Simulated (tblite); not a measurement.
Cl2F4Ga2, singlet, geometry from GFN2-xTB (such geometries of metal compounds can be far from the true shape); GFN1-xTB with ALPB(water) (tblite).

Input for tblite:
```
$ tblite run mol.xyz --method gfn1 --charge 0 --spin 0 --alpb water --json tblite.json --no-restart

# file mol.xyz
8

Ga     1.48853593    -0.00140692    -0.00941002
Ga    -1.48853593     0.00140692     0.00941002
Cl     0.00163966     1.67292292     0.00924832
F      2.46114585    -0.02111287     1.43230365
F      2.44287632     0.01647775    -1.46330522
Cl    -0.00163966    -1.67292292    -0.00924832
F     -2.44285519     0.00508666     1.46342443
F     -2.46116699    -0.00045154    -1.43242286
```

The log (banner, timings and long lists left out):

```
xTB calculator
 | screened Coulomb repulsion
 | Coulomb electrostatics
 |  * isotropic Klopman-Ohno-Mataga-Nishimoto electrostatics
 |  * onsite third-order electrostatics
 | DFT-D3(BJ) dispersion correction
 | Interactions (3)
 | [1] alpb/gbsa reaction field model
 | [2] cds contribution to solvation
 | [3] empirical free energy shift and standard state/solvent correction

halogen bonding energy    0.0000000000000E+00 Eh
repulsion energy          3.1900702818651E-02 Eh
dispersion energy        -3.6062453376438E-03 Eh
interaction energy        4.0298094250245E-03 Eh
number of electrons       4.8000000000000E+01 e
integral cutoff           4.0000000000000E+01 bohr

------------------------------------------------------------
  cycle        total energy    energy error   density error
------------------------------------------------------------
      1     -31.73649920533  -3.1768823E+01   5.8514639E-01
      2     -32.02995220241  -2.9345300E-01   2.6842201E-01
      3     -32.03362372637  -3.6715240E-03   9.5090808E-02
      4     -31.99212413621   4.1499590E-02   1.3921265E-01
      5     -32.03029678815  -3.8172652E-02   7.8890850E-02
      6     -32.04844147360  -1.8144685E-02   3.8385360E-03
      7     -32.04847771575  -3.6242152E-05   1.1695498E-04
      8     -32.04847771620  -4.4889248E-10   2.3496150E-05
      9     -32.04847771101   5.1915876E-09   4.5940195E-05
     10     -32.04847771647  -5.4541687E-09   1.5447662E-05
------------------------------------------------------------

electronic energy        -3.2080801983372E+01 Eh
total energy             -3.2048477716466E+01 Eh

Post processing:
 | Mayer-Wiberg bond orders

[Info] JSON dump of results written to 'tblite.json'
```
